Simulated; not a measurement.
Ideal-gas functions of `[AlH2][BH][Al]([Cl])[Br]` at 500 K and 1 bar, from a frequency run at PBE0-D4/def2-TZVP.

Molar mass 183.16 g/mol, point group C1 (symmetry number 1), electronic degeneracy 1, moments of inertia 351.033, 643.203, 952.024 u Å². Harmonic wavenumbers (cm⁻¹, unscaled): 31, 62, 88, 122, 190, 198, 321, 327, 468, 540, 562, 646, 669, 736, 771, 1903, 1912, 2579.

Use S(trans) = R[1.5 ln M + 2.5 ln T − 1.1517]; rotational temperatures θ = 24.2544 K / I; S(rot) = R[ln(√π/σ · √(T³/θAθBθC)) + 1.5]; for each mode x = 1.438777 ν̃/T, S = R[x/(eˣ − 1) − ln(1 − e⁻ˣ)] and H = RT x/(eˣ − 1); 1 cm⁻¹ = 0.0119627 kJ/mol; R = 8.31446 J/(mol·K).

Question: By hand: the entropy, in J/(mol·K).

Answer: Translation 184.6. Rotation: θ = 0.0691, 0.0377, 0.0255 K, giving 134.7. Vibration, mode by mode: 28.41, 22.66, 19.76, 17.06, 13.44, 13.10, 9.26, 9.12, 6.44, 5.44, 5.17, 4.26, 4.04, 3.47, 3.21, 0.23, 0.22, 0.04, in all 165.3. Electronic 0.0. Sum 484.6 J/(mol·K).

Question: By hand: H − E and G − E in kJ/mol, counted from the electronic energy.

Answer: Zero-point energy ½ × 12125 × 0.0119627 = 72.5; thermal vibration 36.8; translation, rotation and pV give 4 RT = 16.6. H − E = 125.9 kJ/mol, and G − E = 125.9 − 500 × 484.6/1000 = -116.4 kJ/mol.

Vibration gives 34 % of the entropy, 87.9 J/(mol·K) of it from the modes under 150 cm⁻¹: soft modes count most, and the harmonic formula is weakest for them. The sum counts one conformer and one mirror image; others add a mixing term.

Wall times of runs on this molecule (8 atoms): PBE0-D4/def2-TZVP relaxation, 28 s; PBE0-D4/def2-TZVP vibrational analysis, 93 s. They ran on 4 threads (processor not recorded). The program was a development build.
